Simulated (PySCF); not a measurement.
AlH2, SMILES [AlH2-] (connectivity only; charge and spin as stated), charge -1, multiplicity 1. Heavy atoms are numbered as in [AlH2-:1]. Hydrogens are named by the atom that carries them.

Geometry: B3LYP-D3(BJ)/def2-TZVPD.

Method: PBE/def2-TZVPD in PySCF.

ESP charges are fitted to the potential on shells at 1.4 to 2.0 van der Waals radii. Atomic charges (e), one atom of each kind:

```tsv
atom	ESP fit	IAO	meta-Löwdin
Al1 (AlH2)	-0.78	…	-0.61
H on Al1	-0.11	…	-0.20
```

Fill in the missing entries. (The exact figures need the calculation; the answer reports its results.)


- Al1 (AlH2), IAO: -0.53
- H on Al1, IAO: -0.23
